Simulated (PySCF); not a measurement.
Can point charges reproduce the dipole moment of RuCp(CO)2(GeMe3) (`[CH3][Ge]([CH3])([CH3])[Ru+]1234(<-[C-]#[O+])(<-[C-]#[O+])<-[cH]5[cH]->1[cH]->2[cH-]->3[cH]->45`)?

Coordinates (PBE0-D3(BJ)/def2-SVP, Å) and charges (e) from the PBE0/pcSseg-1 (pcSseg-2 on Ge, def2-TZVP on Ru) density (PySCF):

| atom | x | y | z | Mulliken | ESP-fitted |
| --- | --- | --- | --- | --- | --- |
| Ru1 | 0.494 | 1.091 | 0.365 | -0.5823 | -0.5976 |
| C2 | 1.612 | 1.569 | 2.281 | -0.0560 | -0.1595 |
| C3 | 1.547 | 0.145 | 2.119 | -0.0728 | -0.0066 |
| C4 | 0.178 | -0.241 | 2.167 | -0.0434 | -0.2310 |
| C5 | -0.607 | 0.937 | 2.325 | -0.0732 | -0.0235 |
| C6 | 0.288 | 2.055 | 2.406 | -0.0539 | -0.1657 |
| H7 | 2.522 | 2.167 | 2.306 | +0.1225 | +0.1884 |
| H8 | 2.398 | -0.526 | 2.015 | +0.1231 | +0.1450 |
| H9 | -0.203 | -1.258 | 2.107 | +0.1169 | +0.1854 |
| H10 | -1.691 | 0.977 | 2.407 | +0.1221 | +0.1501 |
| H11 | -0.002 | 3.095 | 2.543 | +0.1228 | +0.1969 |
| C12 | 1.822 | 1.130 | -0.920 | +0.3166 | +0.3487 |
| O13 | 2.665 | 1.143 | -1.702 | -0.2701 | -0.2784 |
| C14 | -0.586 | 2.177 | -0.670 | +0.3126 | +0.3356 |
| O15 | -1.269 | 2.863 | -1.292 | -0.2693 | -0.2719 |
| Ge16 | -0.432 | -0.757 | -1.011 | +0.1437 | +1.0187 |
| C17 | -2.252 | -1.203 | -0.413 | -0.4034 | -0.7341 |
| C18 | -0.542 | -0.343 | -2.928 | -0.3928 | -0.6920 |
| C19 | 0.698 | -2.357 | -0.829 | -0.4028 | -0.7497 |
| H20 | -2.649 | -2.043 | -1.004 | +0.1364 | +0.1558 |
| H21 | -2.920 | -0.339 | -0.549 | +0.1454 | +0.1471 |
| H22 | -2.273 | -1.489 | 0.649 | +0.1241 | +0.1474 |
| H23 | -1.184 | 0.532 | -3.106 | +0.1460 | +0.1422 |
| H24 | 0.455 | -0.130 | -3.342 | +0.1459 | +0.1432 |
| H25 | -0.966 | -1.201 | -3.473 | +0.1346 | +0.1437 |
| H26 | 1.713 | -2.148 | -1.197 | +0.1462 | +0.1528 |
| H27 | 0.774 | -2.682 | 0.220 | +0.1246 | +0.1502 |
| H28 | 0.281 | -3.189 | -1.418 | +0.1363 | +0.1589 |

Task: Form Σ q r in debye for every column and set it beside the full dipole.

Result: The full density gives (0.02, -0.71, 3.30) D, 3.38 D in size; dipole vectors point from the negative to the positive end.

```tsv
scheme	μx	μy	μz	size (D)	share of the full size (%)	angle to the full dipole (°)
Mulliken	-1.06	-3.02	2.02	3.79	112	47
ESP-fitted	0.02	-0.73	3.33	3.41	101	0
```

Task: Which set comes closest?

Result: Length of the difference vector: ESP-fitted 0.04 D, Mulliken 2.86 D. Closest: ESP-fitted. ESP charges are fitted to the potential around the molecule, whose slowest-falling term is the dipole's. 

Task: With the origin at the mean of the coordinates, (-0.005, -0.001, 0.002) Å, which are the largest single terms, by size, of the ESP-fitted dipole along the direction of the full one?

Result: C18 +9.29, Ge16 -4.08, O13 +2.52, O15 +2.45, C4 -2.41 D; all 28 atoms together +3.41 D. The single terms depend on the origin, their sum doesn't.

Task: Give the size of the full dipole in other units.

Result: 3.38 D = 1.328 au = 0.703 e·Å = 11.26 × 10⁻³⁰ C·m.

Geometry: PBE0-D3(BJ)/def2-SVP; no solvent, vibrations or thermal averaging. Atoms past krypton carry effective core potentials; spin–orbit coupling is left out. The calculation is non-relativistic apart from the core potentials, for germanium too.

The run behind these numbers computed NMR shieldings as well. On an AMD EPYC 9R45 with 2 threads, shared host with 96 logical CPUs at a one-minute load of 26, this took 88 s wall, 3.5 min CPU (with the writing of density and orbital grids) and 3.6 GiB of memory at its peak.
